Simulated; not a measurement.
Input:

Input:
```yaml
crystal:
  periodic: [false, false, false]
  atoms:
    - {symbol: Cu, position_ang: [-0.34363524, -0.13852505, -0.26355625]}
    - {symbol: O, position_ang: [1.11958749, 0.34008522, 0.84044434]}
    - {symbol: H, position_ang: [1.00872216, 1.29654475, 0.91957655]}
basis:
  gaussian:
    orbitals: def2-TZVPD
hamiltonian:
  xc: {name: wB97X}
total_charge: -1
magnetization: {spin_polarized: true, initial_magnetization: 1}
```

Task: Predict the final energy.

Result: -1716.41331 Eh (wB97X/def2-TZVPD). The basis has 97 functions.
